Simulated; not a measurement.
Values are calculated unless marked as measured or tabulated.
Lr71+, 32 electrons, occupied as [Ar] 3d10 4s2 4p2. Level of theory: scalar-relativistic Kohn-Sham, XLYP, spin-unpolarised, spherical densities, finite nucleus; Fermi nuclear charge, rms radius 5.95 fm (estimated from 0.836 A^(1/3) + 0.57 fm) (a radial shooting solver on a logarithmic mesh with Libxc functionals).

Unscreened Slater integrals over Kohn-Sham orbitals (cm^-1).

integral     value
F0(4p,4p)   767230
F2(4p,4p)   394690
F0(4p,4s)   788790
G1(4p,4s)   519500
F0(4p,3d)   966630
F2(4p,3d)   290240
G1(4p,3d)    93613
G3(4p,3d)    95977
F0(4p,3p)   951530
F2(4p,3p)   307550
G0(4p,3p)    85460
G2(4p,3p)   101840
F0(4s,4s)   813730
F0(4s,3d)  1009000
G2(4s,3d)   104920
F0(4s,3p)   992270
G1(4s,3p)   107130
F0(3d,3d)  1701600
F2(3d,3d)   874280
F4(3d,3d)   564290
F0(3d,3p)  1598400
F2(3d,3p)   768230
G1(3d,3p)   836410
G3(3d,3p)   555100
F0(3p,3p)  1541400
F2(3p,3p)   765180

Derived for the open shells (J is the average intra-shell exchange parameter used in DFT+U). 4p: J = F2/5 = 78940 cm^-1.

The run behind this needed 0.11 s of wall time on one thread (processor not recorded).
